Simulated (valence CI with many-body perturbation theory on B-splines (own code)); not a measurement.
# Level structure of Pa86+

Computed by valence CI with perturbative core correlation (CI+MBPT): three valence electrons over a frozen Dirac-Fock core [He], radial functions for each j: 11 s, 11 p, 9 d, 7 f, 5 g, 2 h, 1 i, with the one-electron correlation potential Σ1 (screened to all orders), the two-electron term Σ2, the three-electron term Σ3, Breit, model QED; selected single and double excitations, second order for the rest (own B-spline code, finite nucleus).

No measured spectrum was set against this ion. As an estimate, large intervals hold to a few tenths of a per cent, small ones and those within an open d or f shell to about a per cent.

Levels 1 to 45 of 109, with energies above the lowest level, (2s^2 2p1/2) J=1/2. "Leading %" is the weight of the configuration and term that name the level; weights of strongly mixed levels are sums over their largest components and can fall short. In the jj column 3d3/2^4 stands for four electrons in 3d with j = 3/2. Lifetimes count E1, E2, E3, M1 and M2 decay at the calculated energies, and are blank where another channel may lead or the interval is too uncertain; long ones can be off by a factor of two.

```
No.  Configuration  Term    J  E (Ry)  Leading %  Lifetime   Second component              Leading jj
  1         2s2 2p   2P°  1/2     0.0        100                                   2s^2 2p1/2 (100 %)
  2         2s 2p2    4P  1/2    29.2         47   21.6 ps     32 % 2s 2p2 2S      2s 2p1/2^2 (100 %)
  3         2s2 2p   2P°  3/2   284.7         99   1.43 ps                          2s^2 2p3/2 (99 %)
  4         2s 2p2    4P  3/2   305.5         89    765 fs      8 % 2s 2p2 2D  2s 2p1/2 2p3/2 (100 %)
  5         2s 2p2    2D  5/2   308.6         65   52.8 ps     35 % 2s 2p2 4P  2s 2p1/2 2p3/2 (100 %)
  6         2s 2p2    2D  3/2   316.2         60   9.70 fs     39 % 2s 2p2 2P  2s 2p1/2 2p3/2 (100 %)
  7         2s 2p2    2P  1/2   316.2         68   9.17 fs     32 % 2s 2p2 4P  2s 2p1/2 2p3/2 (100 %)
  8            2p3   2P°  3/2   346.1         49   12.9 fs       27 % 2p3 2D°    2p1/2^2 2p3/2 (99 %)
  9         2s 2p2    4P  5/2   591.5         65   40.1 fs     35 % 2s 2p2 2D      2s 2p3/2^2 (100 %)
 10         2s 2p2    2S  1/2   602.3         67   11.9 fs     21 % 2s 2p2 4P      2s 2p3/2^2 (100 %)
 11         2s 2p2    2P  3/2   602.4         57   6.20 fs     33 % 2s 2p2 2D      2s 2p3/2^2 (100 %)
 12            2p3   4S°  3/2   625.7         56   6.33 fs       44 % 2p3 2D°   2p1/2 2p3/2^2 (100 %)
 13            2p3   2D°  5/2   627.2        100   6.53 fs                      2p1/2 2p3/2^2 (100 %)
 14            2p3   2P°  1/2   633.1        100   6.08 fs                      2p1/2 2p3/2^2 (100 %)
 15            2p3   2P°  3/2   914.7         51   4.23 fs       28 % 2p3 2D°         2p3/2^3 (100 %)
 16         2s2 3s    2S  1/2  1290.0         98   1.16 fs                             2s^2 3s (98 %)
 17         2s2 3p   2P°  1/2  1299.3         97   30.7 fs                          2s^2 3p1/2 (97 %)
 18       2s 2p 3s   4P°  1/2  1309.6         86   1.28 fs  13 % 2s 2p 3s 2P°      2s 2p1/2 3s (99 %)
 19       2s 2p 3s   4P°  3/2  1312.1         57   1.17 fs  43 % 2s 2p 3s 2P°     2s 2p1/2 3s (100 %)
 20       2s 2p 3s   2P°  1/2  1315.5         96   1.40 fs                         2s 2p1/2 3s (99 %)
 21       2s 2p 3p    4D  1/2  1317.4         72   1.87 fs   22 % 2s 2p 3p 2P  2s 2p1/2 3p1/2 (100 %)
 22       2s 2p 3p    4D  3/2  1319.8         38    755 as   36 % 2s 2p 3p 2D  2s 2p1/2 3p1/2 (100 %)
 23       2s 2p 3p    4P  1/2  1325.0         44   1.32 fs   32 % 2s 2p 3p 2S   2s 2p1/2 3p1/2 (99 %)
 24         2p2 3s    4P  1/2  1343.9         44   1.44 fs     32 % 2p2 3s 2S       2p1/2^2 3s (98 %)
 25         2p2 3p   2P°  1/2  1351.0         47    481 as    37 % 2p2 3p 4D°    2p1/2^2 3p1/2 (98 %)
 26         2s2 3p   2P°  3/2  1383.4         98   23.9 fs                          2s^2 3p3/2 (98 %)
 27         2s2 3d    2D  3/2  1388.8         98    221 as                          2s^2 3d3/2 (98 %)
 28       2s 2p 3p    4P  3/2  1402.9         31   2.76 fs   26 % 2s 2p 3p 4D  2s 2p1/2 3p3/2 (100 %)
 29       2s 2p 3p    2D  5/2  1405.4         43   5.60 fs   39 % 2s 2p 3p 4D   2s 2p1/2 3p3/2 (96 %)
 30       2s 2p 3p    2D  3/2  1406.1         41   1.26 fs   26 % 2s 2p 3p 2P  2s 2p1/2 3p3/2 (100 %)
 31       2s 2p 3p    2P  1/2  1406.4         45    770 as   21 % 2s 2p 3p 2S  2s 2p1/2 3p3/2 (100 %)
 32       2s 2p 3d   4F°  3/2  1407.3         67    835 as  14 % 2s 2p 3d 2D°  2s 2p1/2 3d3/2 (100 %)
 33         2s2 3d    2D  5/2  1409.8         94    275 as                          2s^2 3d5/2 (94 %)
 34       2s 2p 3d   2F°  5/2  1409.9         37   1.44 fs  37 % 2s 2p 3d 4F°  2s 2p1/2 3d3/2 (100 %)
 35       2s 2p 3d   2P°  3/2  1411.4         30    191 as  25 % 2s 2p 3d 2D°  2s 2p1/2 3d3/2 (100 %)
 36       2s 2p 3d   4D°  1/2  1411.8         52    182 as  42 % 2s 2p 3d 2P°  2s 2p1/2 3d3/2 (100 %)
 37       2s 2p 3d   4P°  5/2  1428.7         32    265 as  31 % 2s 2p 3d 4D°  2s 2p1/2 3d5/2 (100 %)
 38       2s 2p 3d   2F°  7/2  1431.3         42    268 as  35 % 2s 2p 3d 4F°  2s 2p1/2 3d5/2 (100 %)
 39       2s 2p 3d   2P°  3/2  1432.2         36    289 as  27 % 2s 2p 3d 2D°   2s 2p1/2 3d5/2 (90 %)
 40       2s 2p 3d   2F°  5/2  1432.3         44    267 as  27 % 2s 2p 3d 2D°  2s 2p1/2 3d5/2 (100 %)
 41         2p2 3p   2P°  3/2  1436.8         33    870 as    17 % 2p2 3p 4D°    2p1/2^2 3p3/2 (89 %)
 42         2p2 3d    2D  3/2  1440.5         44   1.39 fs     31 % 2p2 3d 4F    2p1/2^2 3d3/2 (99 %)
 43         2p2 3d    2D  5/2  1462.1         37    269 as     17 % 2p2 3d 4D    2p1/2^2 3d5/2 (99 %)
 44       2s 2p 3s   4P°  5/2  1595.4        100   1.76 fs                        2s 2p3/2 3s (100 %)
 45       2s 2p 3s   2P°  3/2  1598.2         75   1.00 fs  25 % 2s 2p 3s 4P°     2s 2p3/2 3s (100 %)
```

The ionisation energy to 2s2 1S_0 of the next ion comes out as 30788 eV (NIST: 30800 ± 240 eV (theoretical)). All 109 levels together are meant to be complete up to 1756.2 Ry.

Run time: the calculation behind this needed 5.2 min (wall time) on one thread of AMD EPYC 7R43 (Zen 3). The host was shared with other jobs.
